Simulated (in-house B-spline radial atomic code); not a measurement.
PBE0 excitations of Ra2+

Method: PBE0. Computed with a B-spline radial code for spherical atoms: linear response of the closed shell [Xe] 4f14 5d10 6s2 6p6 with the functional's adiabatic kernel; scalar-relativistic (spin-free one-electron X2C), finite nucleus, no spin-orbit coupling, no double excitations, S, P, D and F terms only; shells from n = 4 respond. Only terms of natural parity with L up to 3 were computed.

Spin-orbit coupling is strong here, so these LS terms don't match observed levels.

Command:
```bash
python run_td.py task.json out
```
Settings (radii: box in bohr, nucleus in fm):
```
Z                        88
electrons                86
configuration            [Xe] 4f14 5d10 6s2 6p6
hamiltonian              x2c
method                   pbe0
box_radius               6.5
wall_radius              6.5
rms_radius               5.7211
intervals                66
```

Cost of the run: 6.8 s on 1 thread of Arm Neoverse N1, with other jobs on the host.

Confined states, up to the first strongly mixed one, which can leave gaps near the end. Labels give the largest channel, * marks a mixed state, and oscillator strengths are full-response dipole values. Semilocal kernels can invert the small singlet-triplet splittings of Rydberg terms. Energies in eV:

```tsv
state	full response	Tamm-Dancoff	oscillator strength
6p → 6d 3P*	?	?	-
6p → 6d 3F	16.702	16.782	-
6p → 7s 3P*	17.322	17.329	-
6p → 7s 1P	?	?	?
6p → 6d 1F	17.777	17.793	-
6p → 5f 3D	19.935	19.986	-
6p → 6d 1P	20.665	21.202	5.76
6p → 7p 3S	21.944	21.966	-
6p → 7p 3D	22.446	22.457	-
```

(1) Where does 6p → 7s 1P lie?

(2) Where does 6p → 6d 3P lie?

(3) How large is the singlet-triplet splitting of 6p → 7s (P terms) in Tamm-Dancoff?

(4) What polarisabilities and dispersion coefficient does the method give?

Results:

(1) At 17.540 eV in full response, 17.557 eV in Tamm-Dancoff, oscillator strength 0.484.

(2) At 16.238 eV in full response, 16.303 eV in Tamm-Dancoff.

(3) 0.228 eV, from the unrounded values.

(4) Dipole 13.42 bohr³, quadrupole 64.53 bohr⁵, C6 119.9 hartree·bohr⁶ for two such species.
